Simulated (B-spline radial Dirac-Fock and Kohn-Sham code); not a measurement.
**X-ray form factors of meitnerium in several charge states**

The computed values come from a radial atomic solver: configuration-average Dirac-Fock orbitals.

Configurations: Mt³⁷⁺ [Xe] 4f14 5d4; Mt³⁸⁺ [Xe] 4f14 5d3; Mt³⁹⁺ [Xe] 4f14 5d2. The first column is f₀ of Mt³⁷⁺, the others are differences from it.

```
s (Å⁻¹)   Mt³⁷⁺  Δ Mt³⁸⁺  Δ Mt³⁹⁺
      0  72.000   -1.000   -2.000
    0.1  71.534   -0.973   -1.946
    0.2  70.171   -0.894   -1.791
    0.3  68.007   -0.774   -1.553
    0.4  65.190   -0.628   -1.263
    0.5  61.894   -0.471   -0.951
    0.7  54.604   -0.186   -0.382
    0.9  47.405   -0.003   -0.012
    1.1  41.050   +0.064   +0.127
    1.4  33.478   +0.033   +0.067
```
